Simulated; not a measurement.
Born–Oppenheimer molecular dynamics of C₂H₉MgNO (14 atoms, charge 0, multiplicity 1). It starts from a rough guess of a transition structure, not a stationary point.

Computed with UKS B3LYP/6-31G.

```
ensemble                      : NVE (velocity Verlet)
time step                     : 0.5 fs
steps asked                   : 145
starting velocities drawn for : 300 K
seed                          : 222299
```

Frames 5 fs apart, positions in Å.

Velocities at 10 fs (Å/ps):

```
Mg -0.55 5.29 -4.73
O -2.61 -5.13 4.85
C 6.88 -0.93 -2.65
C 1.06 -3.02 -1.01
H -16.53 64.49 -4.25
N 0.81 1.45 2.18
H -0.71 23.10 1.91
H -7.48 4.10 -10.80
H -0.55 -25.55 5.66
H -8.65 -21.16 -2.79
H -6.81 -0.40 21.09
H -2.81 -9.71 8.40
H 12.59 -12.88 22.30
H -20.31 -41.31 8.80
```

```xyz
14
Properties=species:S:1:pos:R:3 time_fs=10 energy_less_start_eV=-0.220 T=441
Mg -0.128 -1.036 0.805
O 0.389 1.129 0.025
C 1.612 1.978 -0.158
C -2.024 -1.562 1.605
H 0.291 0.084 -1.130
N 0.359 -0.840 -1.567
H 1.717 2.697 0.639
H 2.571 1.391 -0.133
H 1.633 2.585 -1.112
H -2.491 -0.709 2.091
H -1.903 -2.409 2.256
H -2.564 -1.871 0.715
H 1.230 -0.825 -2.064
H -0.414 -0.932 -2.221
14
Properties=species:S:1:pos:R:3 time_fs=15 energy_less_start_eV=-0.281 T=482
Mg -0.130 -0.999 0.773
O 0.386 1.104 0.051
C 1.636 1.968 -0.161
C -2.007 -1.583 1.600
H 0.231 0.367 -1.135
N 0.352 -0.828 -1.551
H 1.691 2.771 0.632
H 2.541 1.379 -0.180
H 1.575 2.447 -1.118
H -2.554 -0.766 2.099
H -1.965 -2.407 2.363
H -2.616 -1.929 0.738
H 1.297 -0.951 -1.977
H -0.419 -1.167 -2.150
14
Properties=species:S:1:pos:R:3 time_fs=20 energy_less_start_eV=-0.521 T=636
Mg -0.133 -0.944 0.725
O 0.404 1.080 0.077
C 1.626 1.943 -0.148
C -1.986 -1.615 1.602
H 0.256 0.273 -1.109
N 0.337 -0.801 -1.518
H 1.661 2.730 0.561
H 2.568 1.323 -0.161
H 1.464 2.366 -1.193
H -2.559 -0.784 2.060
H -2.023 -2.366 2.374
H -2.643 -1.985 0.802
H 1.232 -1.108 -1.860
H -0.301 -1.383 -2.073
14
Properties=species:S:1:pos:R:3 time_fs=25 energy_less_start_eV=-0.806 T=819
Mg -0.139 -0.872 0.666
O 0.436 1.053 0.110
C 1.587 1.890 -0.156
C -1.968 -1.644 1.606
H 0.271 0.142 -1.129
N 0.320 -0.806 -1.476
H 1.663 2.758 0.585
H 2.526 1.362 -0.100
H 1.445 2.294 -1.124
H -2.475 -0.742 1.971
H -1.986 -2.417 2.417
H -2.630 -2.053 0.821
H 1.268 -1.148 -1.686
H -0.313 -1.380 -1.989
14
Properties=species:S:1:pos:R:3 time_fs=30 energy_less_start_eV=-0.764 T=794
Mg -0.151 -0.789 0.607
O 0.471 1.016 0.155
C 1.533 1.843 -0.140
C -1.945 -1.675 1.606
H 0.215 0.287 -1.216
N 0.318 -0.863 -1.431
H 1.637 2.672 0.515
H 2.559 1.353 -0.058
H 1.483 2.317 -1.192
H -2.377 -0.696 1.922
H -1.867 -2.378 2.414
H -2.571 -2.109 0.808
H 1.297 -1.090 -1.524
H -0.466 -1.239 -2.015
14
Properties=species:S:1:pos:R:3 time_fs=35 energy_less_start_eV=-0.830 T=837
Mg -0.172 -0.703 0.554
O 0.493 0.967 0.208
C 1.513 1.814 -0.137
C -1.905 -1.688 1.588
H 0.237 0.047 -1.356
N 0.293 -0.897 -1.379
H 1.560 2.722 0.562
H 2.488 1.337 -0.072
H 1.504 2.230 -1.124
H -2.330 -0.752 1.919
H -1.721 -2.338 2.471
H -2.509 -2.152 0.813
H 1.269 -1.128 -1.575
H -0.343 -1.158 -2.095
14
Properties=species:S:1:pos:R:3 time_fs=40 energy_less_start_eV=-0.641 T=715
Mg -0.206 -0.628 0.518
O 0.505 0.920 0.265
C 1.516 1.815 -0.111
C -1.834 -1.688 1.565
H 0.304 0.199 -1.430
N 0.272 -0.951 -1.357
H 1.500 2.676 0.517
H 2.512 1.299 -0.054
H 1.409 2.167 -1.199
H -2.412 -0.794 1.963
H -1.593 -2.285 2.435
H -2.487 -2.232 0.849
H 1.206 -1.261 -1.681
H -0.215 -1.308 -2.240
14
Properties=species:S:1:pos:R:3 time_fs=45 energy_less_start_eV=-1.057 T=982
Mg -0.264 -0.578 0.504
O 0.530 0.908 0.320
C 1.526 1.811 -0.097
C -1.760 -1.662 1.536
H 0.348 -0.053 -1.444
N 0.264 -0.994 -1.409
H 1.506 2.758 0.519
H 2.526 1.370 -0.020
H 1.320 2.092 -1.134
H -2.476 -0.961 1.957
H -1.443 -2.304 2.394
H -2.418 -2.311 0.950
H 1.213 -1.361 -1.564
H -0.252 -1.427 -2.135
14
Properties=species:S:1:pos:R:3 time_fs=50 energy_less_start_eV=-1.149 T=1042
Mg -0.344 -0.555 0.505
O 0.578 0.932 0.373
C 1.527 1.817 -0.072
C -1.691 -1.641 1.516
H 0.355 0.047 -1.580
N 0.278 -1.070 -1.485
H 1.544 2.771 0.466
H 2.582 1.472 -0.001
H 1.308 2.084 -1.128
H -2.525 -1.052 2.000
H -1.259 -2.269 2.309
H -2.289 -2.416 0.959
H 1.208 -1.477 -1.322
H -0.476 -1.531 -2.055
14
Properties=species:S:1:pos:R:3 time_fs=55 energy_less_start_eV=-1.131 T=1031
Mg -0.428 -0.540 0.508
O 0.631 0.962 0.433
C 1.539 1.843 -0.055
C -1.655 -1.643 1.508
H 0.356 -0.227 -1.788
N 0.286 -1.122 -1.555
H 1.537 2.825 0.456
H 2.609 1.512 -0.011
H 1.386 2.114 -1.159
H -2.443 -1.137 2.033
H -1.036 -2.171 2.270
H -2.076 -2.444 0.904
H 1.085 -1.638 -1.262
H -0.460 -1.614 -1.951
14
Properties=species:S:1:pos:R:3 time_fs=60 energy_less_start_eV=-0.960 T=921
Mg -0.498 -0.508 0.501
O 0.671 0.976 0.499
C 1.573 1.895 -0.058
C -1.627 -1.676 1.521
H 0.504 -0.229 -2.136
N 0.277 -1.189 -1.597
H 1.510 2.883 0.476
H 2.595 1.513 0.006
H 1.460 2.107 -1.107
H -2.439 -1.193 2.104
H -0.872 -2.051 2.241
H -1.935 -2.493 0.836
H 1.066 -1.818 -1.324
H -0.471 -1.809 -1.998
14
Properties=species:S:1:pos:R:3 time_fs=65 energy_less_start_eV=-1.057 T=983
Mg -0.547 -0.452 0.476
O 0.699 0.980 0.564
C 1.610 1.948 -0.047
C -1.610 -1.727 1.551
H 0.612 -0.657 -2.291
N 0.258 -1.253 -1.637
H 1.528 2.892 0.457
H 2.654 1.553 0.081
H 1.429 2.118 -1.179
H -2.447 -1.347 2.110
H -0.799 -2.009 2.232
H -1.888 -2.552 0.907
H 1.070 -1.812 -1.473
H -0.395 -1.837 -2.111
```

Of the whole run (72 fs, mean temperature of the second half 991 K): The conserved energy stayed within 0.27 meV per atom of its start (net change -0.23 meV per atom), so the integration is sound. The kinetic energy rose, since the run started high on the potential surface and went downhill. A run of 0.072 ps of so small a system gives no equilibrium averages. The orbitals were unrestricted but ended closed-shell. Limits of this set-up: no polarisation functions.

Time of the run: 17 min on 1 thread of Arm Neoverse V1, on a shared host, peak memory 0.21 GiB.
